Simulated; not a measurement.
Species: Ta IV. Configuration: [Xe] 4f14 5d2. All-electron calculation, scalar-relativistic Kohn-Sham, r2SCAN, spin-unpolarised, spherical densities, finite nucleus; meta-GGA in the generalised Kohn-Sham scheme; Fermi nuclear charge, rms radius 5.3507 fm. Program: a radial shooting solver on a logarithmic mesh with Libxc functionals.

Unscreened Slater integrals over Kohn-Sham orbitals (cm^-1). Empty in this configuration: 6s.

integral,value
"F0(5d,5d)",108760
"F2(5d,5d)",56727
"F4(5d,5d)",37456
"F0(5d,4f)",139900
"F2(5d,4f)",32923
"F4(5d,4f)",15625
"G1(5d,4f)",13508
"G3(5d,4f)",11479
"G5(5d,4f)",8871.4
"F0(5d,5p)",125340
"F2(5d,5p)",60982
"G1(5d,5p)",72061
"G3(5d,5p)",44473
"F0(5d,5s)",130260
"G2(5d,5s)",45751
"F0(5d,6s)",83538
"G2(5d,6s)",23149
"F0(4f,4f)",319360
"F2(4f,4f)",153090
"F4(4f,4f)",96328
"F6(4f,4f)",69382
"F0(4f,5p)",188550
"F2(4f,5p)",60966
"G2(4f,5p)",28134
"G4(4f,5p)",22370
"F0(4f,5s)",212440
"G3(4f,5s)",34736
"F0(4f,6s)",95321
"G3(4f,6s)",3592.7
"F0(5p,5p)",154810
"F2(5p,5p)",83626
"F0(5p,5s)",165510
"G1(5p,5s)",110590
"F0(5p,6s)",89208
"G1(5p,6s)",7919.1
"F0(5s,5s)",179510
"F0(5s,6s)",90893
"G0(5s,6s)",4485.6
"F0(6s,6s)",72876

Derived for the open shells (J is the average intra-shell exchange parameter used in DFT+U). 5d: Racah B = F2/49 - 5 F4/441 = 733.0 cm^-1, C = 35 F4/441 = 2973 cm^-1, C/B = 4.06, F4/F2 = 0.660, J = (F2 + F4)/14 = 6727 cm^-1.

Time and hardware: the calculation behind this needed 0.12 s of wall time on one thread (processor not recorded).
